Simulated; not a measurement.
Reactions of BH₄NZn, SMILES `[BH2][Zn][NH2]`.

Program: an electronic-structure code. Geometries: PBE0-D4/def2-TZVP. ΔE: electronic, gas phase. CCSD(T)/CBS adds triple-zeta CCSD(T) − MP2 to the extrapolated MP2 energy (def2 sets, frozen cores). For Ge outer-core shells are correlated without core-valence functions, which leaves a few kJ/mol of doubt a bond. Scalar relativity is left out up to krypton. Each species was taken in one conformer, which may not be the lowest.

(1) Order these by ΔE at CCSD(T)/CBS, lowest first. (Best estimate.)
A. `[BH2][Zn][NH2]` + `OB(S)Cl` → `BSB(O)Cl` + `[NH2][ZnH]`
B. `[BH2][Zn][NH2]` + `C[NH][GeH3]` → `B[N](C)[GeH3]` + `[NH2][ZnH]`
C. `[BH2][Zn][NH2]` + `NC[SiH3]` → `B[SiH2]CN` + `[NH2][ZnH]`

Largest T1 diagnostic: 0.016, for `[NH2][ZnH]`.

Results:

(1) B (-1.81 eV), A (-0.96 eV), C (+0.09 eV).

Wall-clock times of runs on species here: PBE0-D4/def2-TZVP vibrational analysis (8 runs), 24 s to 3.7 min each. They ran on 2 threads of various AMD EPYC, Arm Neoverse and Intel Xeon processors (where recorded), plus one NVIDIA H100 GPU for one of the runs. Some shared hosts and GPUs; development build.
